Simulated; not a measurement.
Results of a calculation; reference values are marked as such.
Excited configurations of Sg II: one electron is placed in a higher orbital outside [Rn] 5f14 6d3 7s1. The ground configuration is [Rn] 5f14 6d3 7s2. Code: a radial shooting solver on a logarithmic mesh with Libxc functionals. Model: scalar-relativistic Kohn-Sham, r2SCAN, spin-polarised, spherical densities, finite nucleus; open shells are filled with parallel spins first (spin-orbit coupling, left out, can overturn this in heavy ions); meta-GGA in the generalised Kohn-Sham scheme; Fermi nuclear charge, rms radius 5.97 fm (estimated from 0.836 A^(1/3) + 0.57 fm). Excitation = E - E(ground); binding = E(ion) - E, where the ion is the core of charge +2; n* = 2/sqrt(2 binding) in atomic units, and the quantum defect is n - n*.

outer orbital  excitation (eV)  binding (eV)     n*  quantum defect  eigenvalue (eV)  <r> (bohr)
6f                      12.591         3.591  3.893           2.107           -2.476       8.091
7p                       5.306        10.876  2.237           4.763           -8.355       3.727
7f                      13.755         2.427  4.736           2.264           -1.816       14.05

Estimate the row for 7d.

Answer. excitation (eV) 10.996; binding (eV) 5.186; n* 3.240; quantum defect 3.760; eigenvalue (eV) -3.840; <r> (bohr) 6.645. The Delta-SCF ionisation energy is 16.182 eV (NIST Atomic Spectra Database: 17.1 eV, semi-empirical). Self-interaction in the functional shifts the binding energies and quantum defects, so they are the method's values and not measured ones. Open shells are spherical and high-spin; term and fine-structure splittings are not resolved. Spin-orbit splitting is averaged out at the scalar-relativistic level.

Time and hardware: 6 timed runs behind this needed 0.41 to 0.98 s of wall time each (median 0.44 s), on one thread (processor not recorded).
